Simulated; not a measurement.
Correlation energies from several functionals, in hartree. Species: Nb34+ [He] 2s2 2p3; He [He]. Calculated with a radial shooting solver on a logarithmic mesh with Libxc functionals: non-relativistic Kohn-Sham, exchange-only PBE, spin-polarised, spherical densities, point nucleus. Every spin shell is full or empty, so the densities are truly spherical. Functionals are evaluated on that one density, not self-consistently.

functional     Nb34+         He
PW92        -0.80115   -0.11146
VWN5        -0.80386   -0.11184
PBEsol      -0.28100  -0.051265
LYP         -0.28498  -0.043645
PW91        -0.29262  -0.044630
AM05        -0.71877  -0.096902
OP (B88)    -0.29130  -0.050885
TPSS        -0.23245  -0.042051
SCAN        -0.23671  -0.037627
r2SCAN      -0.23918  -0.037627
B95         -0.37706  -0.041450
Tao-Mo      -0.20050  -0.028394

Cost: of two timed runs behind this, the shorter took 0.12 s of wall time and the longer 0.13 s, on one thread (processor not recorded).
